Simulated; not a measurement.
Cu(acac)(SMe2) (C7H13CuO2S). Charge 0, multiplicity 1. Geometry PBE-D4/def2-SVP, basis def2-TZVP.

```
run  HOMO (eV)  LUMO (eV)
  A      -5.60      -0.61
  B      -4.10      -1.47
  C      -6.85       0.50
  D      -8.02       1.45
  E      -4.19      -1.57
  F      -4.29      -1.39
```

Single mean-field runs in def2-TZVP are fitted with def2-universal-jkfit.

Question: The runs used BHLYP, PBE, PBE0, r2SCAN, revPBE, ωB97M-V. Estimate which is which.

Answer: A PBE0 (25 % exact exchange); B revPBE (0 % exact exchange); C BHLYP (50 % exact exchange); D ωB97M-V (range-separated); E PBE (0 % exact exchange); F r2SCAN (0 % exact exchange). Exact exchange lowers occupied and raises empty levels; among semilocal functionals meta-GGAs tend to open the gap a little, and such runs are hard to tell apart. The gap grows from 2.63 eV (revPBE) to 9.47 eV (ωB97M-V).

Run times: 6 timed runs behind this (inputs of 24 atoms) took 3 to 6.5 s of wall time each (median 4.5 s), on one NVIDIA H100 GPU, with 2 threads of AMD EPYC 7R13. The hosts and some GPUs were shared with other jobs. The program was a development build.
